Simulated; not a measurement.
Values are calculated unless marked as measured or tabulated.
Species: Rn6+. Configuration: [Hg].

Code: a radial shooting solver on a logarithmic mesh with Libxc functionals. Model: non-relativistic Kohn-Sham, TPSS, spin-polarised, spherical densities, point nucleus; meta-GGA in the generalised Kohn-Sham scheme; relativity is left out, which matters for an element this heavy.

Energy parts (hartree):
| part | energy |
|---|---|
| total | -21862.5187 |
| kinetic | 21857.8957 |
| electron-nucleus | -51754.3781 |
| Hartree | 8422.5719 |
| exchange-correlation | -388.6082 |

Orbitals (lengths in bohr, moments of r in powers of bohr; <r^-3> diverges for s and p1/2; r(max) is where P^2 peaks):
orbital,occ.,eigenvalue (hartree),<r^2>,r(max),<r^-3>
1s,2,-3211.203,0.0004133,0.01168,-
2s,2,-549.6476,0.006383,0.06329,-
2p,6,-530.2901,0.004698,0.04904,22760
3s,2,-136.0855,0.03890,0.1718,-
3p,6,-126.7930,0.03565,0.1613,5067
3d,10,-109.5043,0.02719,0.1263,913.8
4s,2,-33.91268,0.1798,0.3785,-
4p,6,-29.73903,0.1823,0.3762,1254
4d,10,-22.02196,0.1854,0.3656,204.5
4f,14,-11.47836,0.1878,0.3170,49.49
5s,2,-8.43295,0.8228,0.8039,-
5p,6,-6.93506,0.9204,0.8365,261.9
5d,10,-4.39681,1.238,0.9248,33.39
6s,2,-2.80458,3.798,1.740,-

The highest occupied level is 6s at -76.316 eV. For comparison, the ionisation energy in NIST's Atomic Spectra Database is 88 eV (theoretical). In exact Kohn-Sham theory the highest level is minus the ionisation energy, but local and semilocal functionals leave it too shallow, through self-interaction and a potential that decays too fast; potentials with the right tail come closer. Summed over all electrons, <r^2> = 33.68 bohr^2, which gives a Langevin (diamagnetic) susceptibility term of -26.7 x 10^-6 cm^3/mol. Virial ratio -V/T = 2.00021. The electron density at the nucleus is 4.581e+05 e/bohr^3. The density falls to 0.001 e/bohr^3 at r = 3.16 bohr.

Cost: the calculation behind this took 0.3 s of wall time on one thread (processor not recorded).
